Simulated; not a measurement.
Geometry optimisation, RKS B3LYP-D4/def2-SVP.

Input:

```yaml
crystal:
  periodic: [false, false, false]
  atoms:
    - { symbol: C, position_ang: [-0.9158, 1.7985, -0.0094] }
    - { symbol: Se, position_ang: [-1.4555, 0.3336, 1.1064] }
    - { symbol: Sb, position_ang: [0.9769, -0.4508, 1.2198] }
    - { symbol: C, position_ang: [0.9382, -1.4286, -0.6895] }
    - { symbol: H, position_ang: [-0.5193, 1.4675, -0.9866] }
    - { symbol: H, position_ang: [-0.2304, 2.5011, 0.5068] }
    - { symbol: H, position_ang: [-2.96759, 0.484, 1.28487] }
    - { symbol: H, position_ang: [0.6002, -1.9113, 2.0751] }
    - { symbol: H, position_ang: [1.733, -2.1046, -0.7733] }
    - { symbol: H, position_ang: [-0.0751, -2.0231, -0.7093] }
    - { symbol: H, position_ang: [0.8586, -0.6799, -1.4735] }
basis:
  gaussian: { orbitals: def2-SVP }
hamiltonian:
  xc: b3lyp
  dispersion: d4
relax:
  f_tol: 0.02
  max_steps: 50
```

Run as:

```bash
$ dft run input.yaml --threads 2 --pin off --max-ram 3072MiB --backend cpu --events-out ev --progress --plain --runs-dir out
```

Problem. Where does it end, and by what steps?

Solution. It converged. After 14 steps the energy has fallen by 3.964 eV; H8 moved furthest, 1.07 Å. Parted: Se2–Sb3. Joined: C1–Sb3.

| step | energy less start (eV) | largest force component (eV/Å) | accepted |
| --- | --- | --- | --- |
| 0 | 0.0000 | 3.785 | yes |
| 1 | -0.9035 | 1.673 | yes |
| 2 | -1.5472 | 1.593 | yes |
| 3 | -2.2011 | 1.845 | yes |
| 4 | -3.0864 | 1.393 | yes |
| 5 | -3.5486 | 1.115 | yes |
| 6 | -3.8478 | 0.397 | yes |
| 7 | -3.8968 | 0.445 | yes |
| 8 | -3.9224 | 0.207 | yes |
| 9 | -3.9459 | 0.111 | yes |
| 10 | -3.9596 | 0.060 | yes |
| 11 | -3.9627 | 0.033 | yes |
| 12 | -3.9634 | 0.049 | yes |
| 13 | -3.9635 | 0.023 | yes |
| 14 | -3.9637 | 0.007 | yes |

```xyz
11
Properties=species:S:1:pos:R:3
C -0.503 1.121 0.554
Se -2.015 -0.016 1.087
Sb 1.432 0.061 0.647
C 0.875 -1.465 -0.824
H -0.633 1.452 -0.487
H -0.443 2.004 1.205
H -3.084 0.881 0.591
H 0.945 -0.905 1.995
H 1.536 -2.336 -0.710
H -0.171 -1.764 -0.675
H 1.005 -1.046 -1.833
```

Whether the end is a true minimum wasn't checked by a vibrational analysis.

Run time: 2.2 min on 2 threads of Arm Neoverse N1 (shared host), peak memory 0.35 GiB.
